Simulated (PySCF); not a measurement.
Identify the unknown among the candidates.

All candidates are C4H8FNSi2.

| technique | computed result |
| --- | --- |
| Dipole | 2.34 D [wB97X-D/def2-SVPD] |
| UV, first state | lowest singlet excitation: 6.49 eV (191 nm, f = 0.016) [TDDFT wB97X-D/def2-SVPD] |
| Polarisability | 102.3 au [wB97X-D/def2-SVPD] |
| Rotational structure | rotational constants A, B, C: 1.579, 1.352, 1.117 GHz [PBE0-D3(BJ)/def2-SVP] |
| UV, strongest line | among the 6 lowest singlet transitions: S4 at 7.60 eV (163 nm, f = 0.196) [TDDFT wB97X-D/def2-SVPD] |

Gas-phase values; electronic properties from PySCF, density fitting. Levels stand in brackets. Geometry: PBE0-D3(BJ)/def2-SVP, one conformer, isolated molecule.

**Question.** Which candidate is it?
A. `N#C[C@@H]1[SiH2][SiH2]C[C@@H]1F`
B. `N#C[Si@@H]1[SiH2]CC[C@H]1F`
C. `N#C[C@@H]1C[SiH2][SiH2][C@H]1F`

**Answer.** C. It is `N#C[C@@H]1C[SiH2][SiH2][C@H]1F`. Numbering: `[N:1]#[C:2][C@@H:3]1[CH2:4][SiH2:5][SiH2:6][C@H:7]1[F:8]`. Its formula, C4H8FNSi2, gives 3 degrees of unsaturation: 1 ring and 2 π bonds in the structure found. The optimised geometry has point group C1 and is an asymmetric top.

The others, at the same levels:
- `N#C[Si@@H]1[SiH2]CC[C@H]1F` fails: its computed lowest singlet excitation is 6.13 eV (202 nm, f = 0.010) (against 6.49 eV), rotational constant A is 1.815 GHz (against 1.579 GHz) and smallest rotational constant is 0.916 GHz (against 1.117 GHz).
- `N#C[C@@H]1[SiH2][SiH2]C[C@@H]1F` fails: its computed lowest singlet excitation is 6.73 eV (184 nm, f = 0.070) (against 6.49 eV), static isotropic polarisability is 104.2 au (against 102.3 au) and rotational constant A is 2.404 GHz (against 1.579 GHz).

Wall times with 16 atoms in the input: PBE0-D3(BJ)/def2-SVP geometry optimisation (3 runs), 58 to 74 s each; TDDFT wB97X-D/def2-SVPD (3 runs), 40 to 88 s each. They ran on one thread of Intel Xeon 6975P-C (where recorded). This isn't a like-for-like benchmark. Some hosts were shared, so the times are rough.
